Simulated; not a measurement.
Two isomers of C2H6BNOS: A = `CSC(=N)BO`, B = `CC(=N)SBO`.

Program: an electronic-structure code. Geometries: PBE0-D4/def2-TZVP. ΔE: electronic, gas phase. CCSD(T)/CBS is the MP2 limit (def2-TZVPP, def2-QZVPP) plus CCSD(T) − MP2 in def2-TZVPP, frozen cores. Functionals use def2-TZVPP. B3LYP here is the variant with VWN-RPA as its local correlation; programs differ in this. One conformer a species, not always the lowest.

Which is lower in electronic energy at CCSD(T)/CBS, and by how much? (Best estimate.)

The program gave: B, by 69.8 kJ/mol.

Give E(B) − E(A) in kJ/mol with MP2/def2-TZVPP, B2PLYP, CCSD(T)/def2-TZVPP, ωB97M-V, B3LYP, PBE-D4, B3LYP-D4. (An estimate is asked.)

The program gave: MP2/def2-TZVPP -73.3, B2PLYP -69.9, CCSD(T)/def2-TZVPP -70.7, ωB97M-V -68.8, B3LYP -68.8, PBE-D4 -67.7, B3LYP-D4 -68.3. None reverses the order clearly.

Largest T1 diagnostic: 0.015.

In def2-TZVPP, CCSD(T) changes the Hartree–Fock value by +7.9 kJ/mol (the triples alone add +1.3 kJ/mol) and MP2 changes it by +5.3 kJ/mol. From PBE to PBE0 (25 % exact exchange), in def2-TZVPP and without D4, E(B) − E(A) moves by −3.5 kJ/mol.

Wall-clock times of runs on species here (12 atoms): PBE-D4/def2-TZVPP single point (2 runs), 2.9 to 3.1 s each; CCSD(T)/def2-TZVPP single point (2 runs), 2.9 to 5.2 min each. They ran on 4 threads of Arm Neoverse V1 or Intel Xeon Platinum 8375C. The hosts were shared with other jobs. The program was a development build.
